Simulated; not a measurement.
Results of a calculation; reference values are marked as such.
The actinium ion Ac+, 88 electrons, occupied as [Rn] 7s2 (the NIST ground configuration).

Code: a radial shooting solver on a logarithmic mesh with Libxc functionals. Model: scalar-relativistic Kohn-Sham, LDA (Slater exchange, Perdew-Wang correlation), spin-unpolarised, spherical densities, point nucleus.

Energy parts (Ry):
total: -51381.2373
kinetic: 59686.2142
electron-nucleus: -129427.5734
Hartree: 19223.3394
exchange-correlation: -863.2175

Orbitals (lengths in bohr, moments of r in powers of bohr):
orbital,occ.,eigenvalue (Ry),<r^2>
1s,2,-7868.120,0.0002870
2s,2,-1453.039,0.004308
2p,6,-1220.174,0.003793
3s,2,-362.7129,0.02762
3p,6,-297.5400,0.02928
3d,10,-238.1633,0.02432
4s,2,-90.45777,0.1288
4p,6,-69.14752,0.1494
4d,10,-46.76060,0.1641
4f,14,-22.65769,0.1688
5s,2,-19.85023,0.5690
5p,6,-13.39912,0.7267
5d,10,-6.42176,1.050
6s,2,-3.52337,2.831
6p,6,-1.99879,4.302
7s,2,-0.69623,16.99

The highest occupied level is 7s at -9.473 eV. Summed over all electrons, <r^2> = 87.12 bohr^2, which gives a Langevin (diamagnetic) susceptibility term of -69 x 10^-6 cm^3/mol. The density falls to 0.001 e/bohr^3 at r = 5.13 bohr.

Run time: the calculation behind this took 0.2 s of wall time on one thread (processor not recorded).
